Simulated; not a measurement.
Xe+, configuration [Kr] 4d9.5 5s2 5p5 6s0.5 (fractional occupations, a model configuration). Calculated with a radial shooting solver on a logarithmic mesh with Libxc functionals: scalar-relativistic Kohn-Sham, revPBE, spin-unpolarised, spherical densities, point nucleus.

Radial electron density D(r) = 4 pi r^2 rho(r):

r (bohr),D(r) (e/bohr)
0.001276,3.190
0.001743,5.379
0.0024,9.019
0.003279,14.55
0.004515,22.91
0.006169,33.99
0.008495,47.65
0.01161,60.69
0.01598,69.29
0.02183,69.31
0.03007,63.24
0.04108,62.54
0.05657,76.31
0.07728,90.80
0.1064,82.51
0.1454,65.76
0.2002,72.82
0.2735,72.40
0.3767,39.03
0.5146,25.69
0.7087,29.25
0.976,17.12
1.333,7.616
1.836,5.104
2.509,2.509
3.455,0.6472
4.72,0.1813
6.5,0.05786
8.879,0.008691
12.23,0.0002982

D(r) has 4 maxima, at r = 0.0186, 0.0824, 0.237, 0.670 bohr, and minima at 0.0361, 0.155, 0.494 bohr, inside which lie 1.97, 11.14, 29.00 electrons.

Cost: the calculation behind this took 0.27 s on one thread (processor not recorded).
